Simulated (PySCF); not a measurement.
Molecule: SMILES [N+](CCCC)(=O)[O-], C4H9NO2.

Geometry (Å), atoms numbered from 1 in this order:
```xyz
16

C    -1.693    0.509    0.649
C    -0.896   -0.768    0.431
C     0.045   -0.734   -0.770
C     1.057    0.398   -0.747
N     1.877    0.335    0.502
O     1.821    1.277    1.258
O     2.529   -0.669    0.672
H    -2.255    0.794   -0.255
H    -1.042    1.353    0.926
H    -2.420    0.384    1.465
H    -0.311   -0.999    1.338
H    -1.581   -1.621    0.299
H     0.593   -1.686   -0.843
H    -0.533   -0.626   -1.704
H     0.596    1.392   -0.757
H     1.770    0.310   -1.579
```

Geometry PBE0-D3(BJ)/def2-SVP throughout; GIAO in PySCF 2.14.0 with density-fitted response routines, gas phase, one conformer, non-relativistic; equivalent atoms averaged; basis pcSseg-1.

(1) How do the absolute shieldings σ depend on the functional? (a selection of nuclei; ppm; last column core-seconds on 1 thread of an x86-64 server CPU, shared host; the GGAs took longer than the global hybrids here, which isn't the general rule, and the cause wasn't traced)

(2) Which nucleus among those listed moves most, in ppm?

Results:

(1) 
```csv
functional,kind,C3,C2,C1,N5,O6/O7,H15/H16,H13/H14,H11/H12,H8/H9/H10,core-s
HF,Hartree–Fock,164.4,174.1,178.5,-234.2,-361.1,27.56,29.92,30.53,30.62,17
BLYP,GGA,140.9,152.5,162.1,-138.3,-334.7,27.14,29.43,29.91,30.30,50
OPBE,GGA,153.9,164.3,172.7,-105.6,-302.9,27.05,29.31,29.81,30.22,49
B97-D,GGA,146.1,157.0,165.8,-124.6,-316.0,27.20,29.48,29.96,30.34,47
B97-2,global hybrid,152.7,163.4,170.9,-143.7,-331.2,27.22,29.51,30.02,30.34,29
wB97X-D,range-separated hybrid,154.4,165.4,172.1,-158.0,-343.0,27.25,29.56,30.08,30.35,35
```

(2) N5 (nitrogen bonded to C, 2 O): from -234.2 ppm with HF to -105.6 ppm with OPBE. The smallest spread is 0.41 ppm, at H8/H9/H10. Proton shifts span only some 12 ppm, so a few tenths of a ppm matter as much there as several ppm in carbon.
